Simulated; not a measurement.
The rutherfordium ion Rf+, 103 electrons, occupied as [Rn] 5f14 6d1 7s2. Calculated with a radial shooting solver on a logarithmic mesh with Libxc functionals: scalar-relativistic Kohn-Sham, PBE, spin-polarised, spherical densities, point nucleus; open shells are filled with parallel spins first (spin-orbit coupling, left out, can overturn this in heavy ions).

Normalised radial functions P(r) = r R(r), r in bohr:

r,6d up,6d down,7p up
0.002908,0.0002,0.0002,0.0058
0.003413,0.0003,0.0003,0.0074
0.004005,0.0005,0.0005,0.0093
0.004737,0.0008,0.0008,0.0118
0.005559,0.0011,0.0011,0.0148
0.006524,0.0017,0.0017,0.0183
0.007717,0.0026,0.0026,0.0228
0.009056,0.0039,0.0039,0.0277
0.01063,0.0057,0.0057,0.0332
0.01257,0.0085,0.0085,0.0395
0.01475,0.0124,0.0124,0.0456
0.01731,0.0178,0.0178,0.0512
0.02048,0.0257,0.0257,0.0556
0.02403,0.0358,0.0358,0.0574
0.0282,0.0489,0.0488,0.0554
0.03336,0.0659,0.0658,0.0478
0.03915,0.0849,0.0848,0.0342
0.04595,0.1054,0.1053,0.0140
0.05435,0.1258,0.1256,-0.0128
0.06378,0.1398,0.1396,-0.0403
0.07485,0.1431,0.1429,-0.0642
0.08854,0.1283,0.1282,-0.0775
0.1039,0.0920,0.0919,-0.0717
0.1219,0.0330,0.0329,-0.0444
0.1442,-0.0468,-0.0467,0.0042
0.1693,-0.1243,-0.1242,0.0571
0.1986,-0.1814,-0.1812,0.0975
0.235,-0.1941,-0.1939,0.1051
0.2757,-0.1456,-0.1453,0.0684
0.3236,-0.0405,-0.0403,-0.0044
0.3828,0.1035,0.1035,-0.0915
0.4492,0.2285,0.2284,-0.1470
0.5271,0.2955,0.2952,-0.1454
0.6236,0.2698,0.2693,-0.0736
0.7318,0.1515,0.1508,0.0403
0.8588,-0.0322,-0.0330,0.1585
1.016,-0.2512,-0.2517,0.2423
1.192,-0.4427,-0.4426,0.2547
1.399,-0.5879,-0.5864,0.1932
1.655,-0.6742,-0.6709,0.0614
1.942,-0.6923,-0.6876,-0.1029
2.279,-0.6568,-0.6519,-0.2744
2.696,-0.5765,-0.5735,-0.4295
3.164,-0.4738,-0.4739,-0.5267
3.713,-0.3598,-0.3635,-0.5576
4.392,-0.2450,-0.2515,-0.5189
5.154,-0.1539,-0.1612,-0.4317
6.048,-0.0863,-0.0925,-0.3186
7.154,-0.0405,-0.0446,-0.1996
8.396,-0.0166,-0.0189,-0.1093
9.853,-0.0057,-0.0067,-0.0507
11.65,-0.0014,-0.0018,-0.0185
13.68,-0.0003,-0.0004,-0.0057

6d up: eigenvalue -9.633 eV, 3 radial nodes at r = 0.131, 0.340, 0.837 bohr, <r> = 2.44 bohr, 90 % of the charge inside 3.79 bohr. 6d down (empty): eigenvalue -9.042 eV, 3 radial nodes at r = 0.131, 0.340, 0.837 bohr, <r> = 2.46 bohr, 90 % of the charge inside 3.85 bohr. 7p up (empty): eigenvalue -6.478 eV, 5 radial nodes at r = 0.0503, 0.142, 0.321, 0.694, 1.76 bohr, <r> = 4.25 bohr, 90 % of the charge inside 6.20 bohr.

Cost: the run behind this took 0.6 s (wall time) on one thread (processor not recorded).
